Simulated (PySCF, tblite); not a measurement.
Compound: C4H4F3O2P.
Geometry (GFN2-xTB, Å), atoms numbered from 1 in this order:
```
atom  x, y, z in Å
C1     2.5479   -0.9879    0.4857
C2     1.8336   -0.2268   -0.0986
C3     0.9327    0.6713   -0.7862
P4    -0.5947    0.7888    0.2138
O5    -0.5674    1.4373    1.5188
O6    -1.6677    1.4073   -0.7974
C7    -1.2073   -0.9996    0.3304
F8    -2.5024   -0.9633    0.6757
F9    -0.5682   -1.7230    1.2446
F10   -1.1276   -1.6619   -0.8287
H11    3.1878   -1.6490    0.9895
H12    0.6944    0.2996   -1.7848
H13    1.3617    1.6743   -0.8551
H14   -2.3236    1.9324   -0.3297
```

Method used: PBE0/pcSseg-1 in PySCF (dipole) on a GFN2-xTB geometry, gas phase.

Take the most abundant isotopes and a rigid rotor. The values belong to one conformer with, in the numbering `[CH:1]#[C:2][CH2:3][P@@:4](=[O:5])([OH:6])[C:7]([F:8])([F:9])[F:10]`, C2–C3–P4–O5 68°, C3–P4–O6–H -150°.

Q: What are A, B and C (MHz)?

A: Ia = 353.37, Ib = 441.52, Ic = 582.74 u·Å²; 505379 MHz·u·Å²/I gives A = 1430, B = 1145, C = 867.2 MHz.

Q: What kind of rotor is it?

A: An asymmetric top; Ray's κ = -0.015.

Q: Is it planar, by Δ = Ic − Ia − Ib?

A: Not planar: Δ = Ic − Ia − Ib = -212.15 u·Å². For a rigid frame Δ = −2 Σ m c², so Σ m c² = 106.07 u·Å² lies off the ab plane: 4.70 from hydrogen and 101.38 from heavier atoms. The atom farthest from that plane is 1.88 Å away.

Q: Which lines would a microwave search look for?

A: The dipole components are |μa| = 0.68 D, |μb| = 1.15 D, |μc| = 2.23 D. Intensities carry the squares of the components, which stand as 0.09 : 0.26 : 1.00 (a : b : c). Some lines, for components of 0.1 D or more:

```
type  branch         J(Ka,Kc)    MHz  lower level (cm⁻¹)
   a       Q  2(1,1) ← 2(1,2)    832               0.202
   b       Q  2(2,0) ← 2(1,1)    983               0.229
   a       Q  3(1,2) ← 3(1,3)   1623               0.387
   b       Q  3(2,2) ← 3(1,3)   2172               0.387
   b       R  2(0,2) ← 1(1,1)   3612               0.077
   b       R  2(1,2) ← 1(0,1)   4032               0.067
   a       R  2(1,1) ← 1(1,0)   4301               0.086
   a       R  3(1,3) ← 2(1,2)   5552               0.202
   b       R  3(1,3) ← 2(0,2)   5687               0.197
   a       R  3(1,2) ← 2(1,1)   6344               0.229
   b       R  3(2,2) ← 2(1,1)   6892               0.229
   b       R  4(2,2) ← 3(3,1)   6961               0.532
   c       R  3(1,2) ← 2(0,2)   7311               0.197
   c       R  3(2,1) ← 2(1,1)   7413               0.229
   c       R  3(3,0) ← 2(2,0)   8138               0.262
   c       R  3(3,1) ← 2(2,1)   8224               0.258
   b       R  4(2,3) ← 3(1,2)   8492               0.441
   a       R  4(2,2) ← 3(2,1)   8629               0.477
   b       R  4(3,2) ← 3(2,1)   9890               0.477
   c       R  4(2,3) ← 3(1,3)  10116               0.387
   c       R  4(3,1) ← 3(2,1)  10134               0.477
   b       R  4(4,1) ← 3(3,0)  11013               0.534
   c       R  4(4,0) ← 3(3,0)  11024               0.534
   c       R  4(4,1) ← 3(3,1)  11054               0.532
```

Q: Estimate the classical rotational partition function at 25 K, 50 K and 100 K.

A: Point group C1, symmetry number σ = 1; q = (√π/σ)·√((kT/h)³/(ABC)), k/h = 20836.6 MHz/K: 17700 at 25 K, 50000 at 50 K, 141000 at 100 K.

Its GFN2-xTB frequencies are all real (lowest 28 cm⁻¹). These are rigid-rotor constants of the computed structure; measured ground-state constants (B0) also hold zero-point vibration.

Hardware: one thread, Arm Neoverse V1 (aarch64) (shared host). Cost: 39 s (grids of density and orbitals included), 0.91 GiB resident at most. This is the PBE0/pcSseg-1 job that gave the dipole, with the shieldings it also computed.
